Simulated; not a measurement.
Species: Po II. Configuration: [Hg] 6p3. Method: scalar-relativistic Kohn-Sham, SCAN, spin-polarised, spherical densities, finite nucleus; open shells are filled with parallel spins first (spin-orbit coupling, left out, can overturn this in heavy ions); meta-GGA in the generalised Kohn-Sham scheme; Fermi nuclear charge, rms radius 5.5628 fm; computed with a radial shooting solver on a logarithmic mesh with Libxc functionals.

Unscreened Slater integrals over Kohn-Sham orbitals (hartree). They are taken over the spin-up orbitals.

integral      value
F0(6p,6p)   0.34906
F2(6p,6p)   0.19031
F0(6p,6s)   0.38462
G1(6p,6s)   0.23983
F0(6p,5d)   0.42997
F2(6p,5d)   0.13403
G1(6p,5d)  0.049438
G3(6p,5d)  0.042577
F0(6p,5p)   0.44098
F2(6p,5p)   0.10338
G0(6p,5p)  0.017265
G2(6p,5p)  0.023375
F0(6s,6s)   0.43963
F0(6s,5d)   0.52266
G2(6s,5d)   0.10249
F0(6s,5p)   0.54245
G1(6s,5p)  0.040788
F0(5d,5d)   0.76654
F2(5d,5d)   0.40140
F4(5d,5d)   0.26896
F0(5d,5p)   0.85098
F2(5d,5p)   0.43345
G1(5d,5p)   0.53135
G3(5d,5p)   0.33167
F0(5p,5p)   0.97600
F2(5p,5p)   0.52730

Derived for the open shells (J is the average intra-shell exchange parameter used in DFT+U). 6p: J = F2/5 = 0.03806 hartree.

Cost: the run behind this took 0.43 s of wall time on one thread (processor not recorded).
